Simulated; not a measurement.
Sc4+, 17 electrons, occupied as [Ne] 3s2 3p5.

All-electron calculation, Dirac Kohn-Sham, PBE, spin-unpolarised, spherical densities, point nucleus; open shells are shared between the two j in proportion to 2j + 1; speed of light set to 685.18 atomic units (5 times the physical value, a model run). Program: a radial shooting solver on a logarithmic mesh with Libxc functionals.

Energy parts (eV):
| part | energy |
|---|---|
| total | -20576.656 |
| kinetic | 20567.412 |
| electron-nucleus | -47806.591 |
| Hartree | 7673.075 |
| exchange-correlation | -1010.553 |

Orbitals (lengths in bohr, moments of r in powers of bohr; <r^-3> diverges for s and p1/2; r(90%) holds 90 % of the orbital's charge):
| orbital | occ. | eigenvalue (eV) | r(90%) | <1/r> | <r> | <r^-3> | small-component weight |
|---|---|---|---|---|---|---|---|
| 1s1/2 | 2 | -4428.731 | 0.131 | 20.54 | 0.07358 | - | 2.25e-04 |
| 2s1/2 | 2 | -526.0220 | 0.537 | 4.256 | 0.3456 | - | 3.83e-05 |
| 2p1/2 | 2 | -444.2655 | 0.507 | 4.188 | 0.3081 | - | 3.75e-05 |
| 2p3/2 | 4 | -444.0817 | 0.507 | 4.186 | 0.3082 | 218.9 | 3.75e-05 |
| 3s1/2 | 2 | -104.9910 | 1.54 | 1.350 | 1.037 | - | 8.39e-06 |
| 3p1/2 | 1.66667 | -83.3467 | 1.65 | 1.249 | 1.091 | - | 7.42e-06 |
| 3p3/2 | 3.33333 | -83.3235 | 1.65 | 1.249 | 1.091 | 27.74 | 7.42e-06 |

The highest occupied level is 3p3/2 at -83.323 eV. The density falls to 0.001 e/bohr^3 at r = 2.59 bohr.

Cost: the run behind this took 0.09 s of wall time on one thread (processor not recorded).
